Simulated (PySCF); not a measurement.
Ranking problems on computed properties.

Species are written as SMILES; each is one conformer at its optimised geometry, gas phase, non-relativistic unless stated; the electronic structure was computed with PySCF and density fitting.

The conformers computed, where there is a choice (atom-mapped SMILES and torsion angles):
- `[CH3:1][O:2][C:3]1=[CH:4][C:5]([CH3:6])=[C:7]([F:8])[P@@H:9]1=[S:10]`: C1–O2–C3–C4 174°
- `[CH3:1][CH2:2][CH2:3][CH2:4][S:5][Si@H:6]([CH3:7])[Cl:8]`: C1–C2–C3–C4 180°, C2–C3–C4–S5 176°, C3–C4–S5–Si6 71°, C4–S5–Si6–C7 155°
- `[CH2:1]=[C:2]([CH3:3])[O:4][Si@@H:5]1[SiH2:6][CH2:7][Si@H:8]1[C:9]#[N:10]`: C1–C2–O4–Si5 9°, C2–O4–Si5–Si6 -78°
- `[N:1]#[C:2][Si@H:3]1[CH2:4][Si@@H:5]([C:6](=[O:7])[CH2:8][SiH3:9])[CH2:10]1`: C4–Si5–C6–O7 -136°, Si5–C6–C8–Si9 172°
- `[N:1]#[C:2][Si@@H:3]1[C@@H:4]([CH:5]=[O:6])[CH2:7][Si@@H:8]1[CH2:9][SiH3:10]`: Si3–C4–C5–O6 73°, C7–Si8–C9–Si10 -31°
- `[CH:1]#[C:2][SiH2:3][O:4][Si@@H:5]([CH2:6][C:7]#[N:8])[SiH2:9][CH3:10]`: C2–Si3–O4–Si5 -42°, Si3–O4–Si5–C6 175°, O4–Si5–C6–C7 177°, O4–Si5–Si9–C10 170°
- `[CH3:1][CH2:2][CH2:3][P:4]([CH3:5])[C:6]([F:7])([F:8])[F:9]`: C1–C2–C3–P4 58°, C2–C3–P4–C5 171°, C3–P4–C6–F7 -78°
- `[CH2:1]=[CH:2][c:3]1[cH:4][cH:5][cH:6][cH:7][c:8]1[CH:9]([F:10])[F:11]`: C1–C2–C3–C4 36°, C7–C8–C9–F10 -13°
- `[CH3:1][C:2](=[O:3])[c:4]1[cH:5][c:6]([CH3:7])[o:8][c:9]1[C:10](=[O:11])[F:12]`: C1–C2–C4–C5 -167°, O8–C9–C10–O11 -179°

The conformers of `C#C[Si@H]1CC=CC(=C)C1` and `[SiH3]CS[SiH]1CC=CC1` aren't listed.

Problem. Rank by dipole moment, lowest first (PBE0/pcSseg-1 at GFN2-xTB geometries).
A. `N#C[Si@@H]1[C@@H](C=O)C[Si@@H]1C[SiH3]`
B. `N#C[Si@H]1C[Si@@H](C(=O)C[SiH3])C1`
C. `CC(O[Si@H]1[Si@@H](C[SiH2]1)C#N)=C`
D. `COC1=CC(C)=C(F)[P@@H]1=S`
E. `CCCCS[Si@H](C)Cl`

Solution. E (0.67 D), A (2.17 D), D (3.75 D), B (3.94 D), C (4.53 D).

Problem. By how much do the two ends of that ranking differ?

Solution. By 3.86 D, between `C=C(C)O[Si@@H]1[SiH2]C[Si@H]1C#N` and `CCCCS[Si@H](C)Cl`.

Problem. Rank by HOMO energy, highest first (PBE0/pcSseg-1 at GFN2-xTB geometries).
A. `C#C[Si@H]1CC=CC(=C)C1`
B. `CCCP(C)C(F)(F)F`
C. `C#C[SiH2]O[Si@@H](CC#N)[SiH2]C`
D. `CCCCS[Si@H](C)Cl`
E. `COC1=CC(C)=C(F)[P@@H]1=S`
F. `N#C[Si@@H]1[C@@H](C=O)C[Si@@H]1C[SiH3]`

Solution. E (-6.30 eV), A (-6.46 eV), D (-6.92 eV), B (-7.37 eV), F (-7.58 eV), C (-8.06 eV).

Problem. Give the two extremes of that set in hartree.

Solution. `C#C[SiH2]O[Si@@H](CC#N)[SiH2]C`: -0.296 Eh; `COC1=CC(C)=C(F)[P@@H]1=S`: -0.232 Eh.

Problem. Rank by smallest rotational constant, lowest first (GFN2-xTB).
A. `COC1=CC(C)=C(F)[P@@H]1=S`
B. `C(c1c(cccc1)C(F)F)=C`
C. `N#C[Si@H]1C[Si@@H](C(=O)C[SiH3])C1`
D. `CCCP(C)C(F)(F)F`
E. `N#C[Si@@H]1[C@@H](C=O)C[Si@@H]1C[SiH3]`

Solution. C (0.416 GHz), E (0.480 GHz), A (0.555 GHz), B (0.643 GHz), D (0.845 GHz).

Problem. By how much do the two ends of that ranking differ?

Solution. By 0.429 GHz, between `CCCP(C)C(F)(F)F` and `N#C[Si@H]1C[Si@@H](C(=O)C[SiH3])C1`.

Problem. Rank by HOMO–LUMO gap, lowest first (PBE0/pcSseg-1 at GFN2-xTB geometries).
A. `N#C[Si@@H]1[C@@H](C=O)C[Si@@H]1C[SiH3]`
B. `CCCCS[Si@H](C)Cl`
C. `[SiH3]CS[SiH]1CC=CC1`
D. `CC(=O)c1cc(C)oc1C(=O)F`
E. `C#C[Si@H]1CC=CC(=C)C1`
F. `CCCP(C)C(F)(F)F`
G. `CC1C=C([P@@H](=S)C=1F)OC`

Solution. G (4.47 eV), D (5.01 eV), E (5.75 eV), A (6.08 eV), C (6.70 eV), B (6.99 eV), F (7.85 eV).

Problem. By how much do the two ends of that ranking differ?

Solution. By 3.38 eV, between `CCCP(C)C(F)(F)F` and `COC1=CC(C)=C(F)[P@@H]1=S`.

Time and hardware: 11 timed runs behind this (PBE0/pcSseg-1 NMR shielding; inputs of 18 to 21 atoms) needed 34 s to 3.1 min of wall time each (median 86 s), on one thread of various AMD EPYC and Arm Neoverse processors (where recorded). Some hosts were shared with other jobs, which can slow a run.
